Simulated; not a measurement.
Question: Species: Bh III. Configuration: [Rn] 5f14 6d4 7f1 (not the ground configuration). Calculated with a radial shooting solver on a logarithmic mesh with Libxc functionals: scalar-relativistic Kohn-Sham, PBE, spin-polarised, spherical densities, point nucleus; open shells are filled with parallel spins first (spin-orbit coupling, left out, can overturn this in heavy ions). Some entries of the table are withheld. Estimate them.

orbital  occ.  eigenvalue (hartree)  <r^2> (bohr^2)  <r> (bohr)
1s down     1             -6277.525       0.0001632     0.01062
1s up       1             -6277.525       0.0001632     0.01062
2s up       1             -1250.601        0.002391     0.04463
2s down     1             -1250.597        0.002391     0.04463
2p up       3             -963.9646        0.002397     0.04412
2p down     3             -963.9610        0.002397     0.04412
3s up       1             -331.1465         0.01549      0.1161
3s down     1             -331.1452         0.01549      0.1161
3p up       3             -254.2536         0.01808      0.1247
3p down     3             -254.2524         0.01808      0.1247
3d up       5             -204.0340         0.01533      0.1146
3d down     5             -204.0313         0.01533      0.1146
4s up       1             -92.55668         0.06955      0.2482
4s down     1             -92.55354         0.06955      0.2482
4p up       3             -67.68278         0.08631      0.2758
4p down     3             -67.68000         0.08631      0.2758
4d up       5             -48.54727         0.09308      0.2847
4d down     5             -48.54390         0.09308      0.2847
4f up       7             -30.10115         0.08548      0.2720
4f down     7             -30.09797         0.08548      0.2720
5s up       1             -23.39745          0.2741      0.4952
5s down     1             -23.38958          0.2742      0.4952
5p up       3             -15.26544          0.3641      0.5697
5p down     3             -15.25883          0.3642      0.5697
5d up       5              -8.47166          0.4778      0.6492
5d down     5              -8.46535          0.4772      0.6489
6s up       1              -4.54408           1.231       1.051
6s down     1              -4.50585           1.215       1.044
6p up       3              -2.54517           1.968         (1)
6p down     3              -2.46763           1.929         (2)
5f up       7                   (3)          0.8169      0.8319
5f down     7                   (4)          0.8010      0.8250
6d up       4              -1.04020           4.108       1.900
6d down     0              -0.93106           4.138       1.904
7f up       1              -0.17713           90.95       8.958

Answer: 
(1) 6p up <r> (bohr): 1.326
(2) 6p down <r> (bohr): 1.312
(3) 5f up eigenvalue (hartree): -2.25186
(4) 5f down eigenvalue (hartree): -2.23334

The calculation behind this took 0.57 s of wall time on one thread (processor not recorded).
